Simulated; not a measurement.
Q: The nobelium ion No+, 101 electrons, occupied as [Hg] 5f14 6p5 7s1 6d1 (not the ground configuration). Calculated with a radial shooting solver on a logarithmic mesh with Libxc functionals: Dirac Kohn-Sham, PBE, spin-unpolarised, spherical densities, finite nucleus; open shells fill j = l - 1/2 first; Fermi nuclear charge, rms radius 5.9 fm (estimated from 0.836 A^(1/3) + 0.57 fm). Some entries of the table are withheld. Estimate them.

| orbital | occ. | eigenvalue (eV) | <r^2> (bohr^2) | <1/r> (bohr^-1) |
|---|---|---|---|---|
| 1s1/2 | 2 | -149477.7 | 0.0001930 | 149.4 |
| 2s1/2 | 2 | -29085.10 | 0.002789 | 38.79 |
| 2p1/2 | 2 | -28199.21 | 0.001866 | 38.91 |
| 2p3/2 | 4 | -21713.10 | 0.003019 | 25.71 |
| 3s1/2 | 2 | -7577.877 | 0.01816 | 13.91 |
| 3p1/2 | 2 | -7160.418 | 0.01609 | 13.85 |
| 3p3/2 | 4 | -5626.174 | 0.02209 | 10.34 |
| 3d3/2 | 4 | -4970.122 | 0.01635 | 10.24 |
| 3d5/2 | 6 | -4680.074 | 0.01792 | 9.622 |
| 4s1/2 | 2 | -2044.797 | 0.08252 | 5.963 |
| 4p1/2 | 2 | -1848.211 | 0.08109 | 5.863 |
| 4p3/2 | 4 | -1428.052 | 0.1064 | 4.663 |
| 4d3/2 | 4 | -1118.485 | 0.1031 | 4.491 |
| 4d5/2 | 6 | -1044.787 | 0.1107 | 4.271 |
| 4f5/2 | 6 | -636.8380 | 0.09900 | (1) |
| 4f7/2 | 8 | -616.1245 | 0.1025 | (2) |
| 5s1/2 | 2 | -478.9021 | 0.3341 | 2.716 |
| 5p1/2 | 2 | -396.4355 | 0.3542 | (3) |
| 5p3/2 | 4 | -285.8918 | 0.4658 | (4) |
| 5d3/2 | 4 | -165.3890 | 0.5582 | 1.923 |
| 5d5/2 | 6 | -149.1803 | 0.6039 | 1.832 |
| 6s1/2 | 2 | -73.0277 | 1.627 | 1.123 |
| 6p1/2 | 2 | -48.2406 | 2.023 | 0.9976 |
| 6p3/2 | 3 | -31.3928 | 2.992 | 0.7931 |
| 5f5/2 | 6 | -16.7266 | 1.288 | 1.311 |
| 5f7/2 | 8 | -14.3636 | 1.403 | 1.266 |
| 7s1/2 | 1 | -10.6460 | 12.28 | 0.3794 |
| 6d3/2 | 1 | -7.6891 | 8.664 | 0.4772 |
| 6d5/2 | 0 | -6.9361 | 10.06 | 0.4408 |
| 7p1/2 | 0 | -6.6722 | 19.17 | 0.3013 |
| 7p3/2 | 0 | -5.3103 | 26.74 | 0.2532 |

A: 
(1) 4f5/2 <1/r> (bohr^-1): 4.038
(2) 4f7/2 <1/r> (bohr^-1): 3.956
(3) 5p1/2 <1/r> (bohr^-1): 2.606
(4) 5p3/2 <1/r> (bohr^-1): 2.142

Run time: the run behind this needed 0.32 s of wall time on one thread (processor not recorded).
